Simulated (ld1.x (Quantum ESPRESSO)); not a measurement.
## Building the TM potential for mendelevium (Md) (PBEsol, fully relativistic).

ld1.x (Quantum ESPRESSO) 7.5 input, shortened:

```
&input
   title='Md', zed=101., rel=2, dft='PBESOL', iswitch=3,
   config='[Rn] 5f12 6d1 7s2 7p0', rel_dist='average'
 /
 &inputp
   pseudotype=2, tm=.true., lloc=0,
   nlcc=.true., rcore=1.55
 /
3
6P  2  1   6.00   0.00  2.65  2.65  0.0
6D  3  2   1.00   0.00  2.95  2.95  0.0
6S  1  0   2.00   0.00  1.95  1.95  0.0
 &test
   configts(1)='6s2 6p6 6d1 7s2 7p0'
 /
```

Open shells are filled in proportion to 2j + 1 (rel_dist='average').

Occupied shells without a wave of their own: 7s. They enter only through the test configuration that unscreens the potential, and ld1.x also counts them in the model core charge.

All-electron outer shells of the reference configuration (PBEsol, scalar-relativistic, ld1.x):

```
shell  level (eV)  outermost node (bohr)  outermost maximum (bohr)
   5d     -147.37                   0.37                      0.67
   6s      -66.55                   0.65                      1.12
   6p      -28.77                   0.75                      1.36
   5f      -10.40                   0.36                      0.80
   7s       -5.00                   1.45                      3.00
   6d       -1.52                   0.89                      2.14
   7p       -1.07                   1.91                      4.58
```

(1) Does this generation succeed?

Answers

(1) No. ld1.x (Quantum ESPRESSO) 7.5 stopped with "run_pseudo: Errors in PS-KS equation": the pseudo-atom solver did not find the valence states with the expected number of nodes, which is the usual sign of a ghost state. Before that it printed "Warning: n=2, l=1 expected 0 nodes, found 1".

The calculation behind this lasted 1.1 s of wall time on one thread (processor not recorded).
